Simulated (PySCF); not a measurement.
**Gas-phase XPS of cyclo-(H2GeCH2)2, computed**

Cyclo-(H2GeCH2)2, C2H8Ge2.
Geometry (PBE0-D3(BJ)/def2-SVP, Å), atoms numbered from 1 in this order:
```
atom  x, y, z in Å
Ge1   -0.334    1.314   -0.286
H2    -0.475    1.889   -1.710
H3    -0.631    2.422    0.746
C4     1.372    0.350    0.022
Ge5    0.354   -1.332    0.278
H6     0.641   -2.408   -0.790
H7     0.507   -1.949    1.683
C8    -1.354   -0.361    0.004
H9     1.924    0.682    0.914
H10    2.064    0.351   -0.832
H11   -2.012   -0.345    0.885
H12   -1.941   -0.696   -0.863
```

Computed with delta-SCF UKS SCAN, pcX-2 on the ionised atom, pcseg-1 elsewhere, spin-free X2C (PySCF). Each binding energy is the total energy of the core-ionised species, with the hole localised on one atom, minus that of the ground state; both are solved self-consistently, so orbital relaxation is included.

Q: List the computed XPS lines with their assignment.

A: 
```json
{"atom(s)": "C4/C8", "bonded to": "2 H and 2 Ge", "level": "C 1s", "binding energy (eV)": "289.56", "count": "2"}
```

Q: Which photon energy gives electrons from C 1s of C4/C8 a kinetic energy of 100 eV, and what is their de Broglie wavelength?

A: hν = 289.56 + 100 = 389.56 eV, recoil neglected; λ = 12.264 Å/√(E/eV) = 1.23 Å.

Q: Express the binding energy of C 1s of C4/C8 in atomic units and per mole.

A: 289.56 eV = 10.6411 Eh = 27938 kJ/mol.

Atoms equivalent by their bonding share one computed value, that of the first of them. No level of germanium is listed. Geometry: PBE0-D3(BJ)/def2-SVP, one conformer, isolated molecule.

The run took 19 s wall, 16 s CPU on one thread, Intel Xeon at 2.50 GHz (x86_64), no GPU (shared host), and the process peaked at 0.41 GiB of memory.
